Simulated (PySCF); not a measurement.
Screening by computed properties: pick the candidate that meets the target.

Each SMILES stands for a single optimised conformer of the isolated species, non-relativistic unless stated. Electronic properties by PySCF.

The conformers computed, where there is a choice (atom-mapped SMILES and torsion angles):
- `[CH3:1][CH:2]([CH3:3])/[CH:4]=[N:5]\[NH:6][SiH3:7]`: C1–C2–C4–N5 147°, C4–N5–N6–Si7 -176°
- `[CH3:1][C@H:2]([CH2:3][F:4])[S:5](=[O:6])(=[O:7])[Cl:8]`: C1–C2–C3–F4 75°, C1–C2–S5–O6 -52°
- `[CH3:1][O:2][C@@H:3]1[C@@H:4]([SiH3:5])[C@@H:6]1[C:7]#[N:8]`: C1–O2–C3–C4 152°

The conformers of `CCN1CCC[SiH2]1` and `C[C@]1(C#N)CC[SiH2]O1` aren't listed.

Question: Wanted: HOMO–LUMO gap above 8 eV (PBE0/def2-SVPD) and static isotropic polarisability below 80 au (PBE0/def2-SVPD), at GFN2-xTB geometries. Which candidate meets both?
A. `C[C@H](CF)S(=O)(=O)Cl`
B. `C#CCF`
C. `CCN1CCC[SiH2]1`
D. `C[C@]1(C#N)CC[SiH2]O1`
E. `CC(C)/C=N\N[SiH3]`

Answer: B. Computed values:
```csv
species,HOMO–LUMO gap,static isotropic polarisability
CC(C)/C=N\N[SiH3],6.59 eV,96.4 au
CCN1CCC[SiH2]1,6.69 eV,91.7 au
C[C@H](CF)S(=O)(=O)Cl,7.57 eV,76.9 au
C#CCF,8.25 eV,35.6 au
C[C@]1(C#N)CC[SiH2]O1,8.59 eV,85.8 au
```

Question: Wanted: HOMO energy above -6.3 eV (PBE0/def2-SVPD) and lowest triplet excitation (Tamm–Dancoff) below 6.1 eV (TDA PBE0/def2-SVPD), at GFN2-xTB geometries. Which candidate meets both?
A. `CO[C@@H]1[C@@H]([SiH3])[C@@H]1C#N`
B. `C[C@]1(C#N)CC[SiH2]O1`
C. `C[C@H](CF)S(=O)(=O)Cl`
D. `CCN1CCC[SiH2]1`
E. `N(/N[SiH3])=C/C(C)C`

Answer: D. Computed values:
```
                          species  HOMO energy  lowest triplet excitation (Tamm–Dancoff)
            C[C@H](CF)S(=O)(=O)Cl     -9.36 eV                                   5.31 eV
            C[C@]1(C#N)CC[SiH2]O1     -8.64 eV                                   6.37 eV
CO[C@@H]1[C@@H]([SiH3])[C@@H]1C#N     -7.75 eV                                   5.91 eV
              N(/N[SiH3])=C/C(C)C     -6.44 eV                                   3.97 eV
                   CCN1CCC[SiH2]1     -6.12 eV                                   5.20 eV
```

Question: Wanted: electronic spatial extent ⟨r²⟩ about the centre of nuclear charge between 1000 bohr² and 1340 bohr² (PBE0/def2-SVPD) and dipole moment above 2 D (PBE0/def2-SVPD), at GFN2-xTB geometries. Which candidate meets both?
A. `CO[C@@H]1[C@@H]([SiH3])[C@@H]1C#N`
B. `C#CCF`
C. `C[C@H](CF)S(=O)(=O)Cl`
D. `CC(C)/C=N\N[SiH3]`

Answer: C. Computed values:
| species | electronic spatial extent ⟨r²⟩ about the centre of nuclear charge | dipole moment |
| --- | --- | --- |
| C#CCF | 285 bohr² | 1.75 D |
| C[C@H](CF)S(=O)(=O)Cl | 1281 bohr² | 2.75 D |
| CO[C@@H]1[C@@H]([SiH3])[C@@H]1C#N | 1394 bohr² | 4.10 D |
| CC(C)/C=N\N[SiH3] | 1488 bohr² | 2.17 D |

Run times: 6 timed runs behind this (TDDFT PBE0/def2-SVPD; inputs of 7 to 20 atoms) took 9.2 s to 1.9 min of wall time each (median 73 s), on one thread of various Arm Neoverse and Intel Xeon processors (where recorded). Some hosts were shared with other jobs.
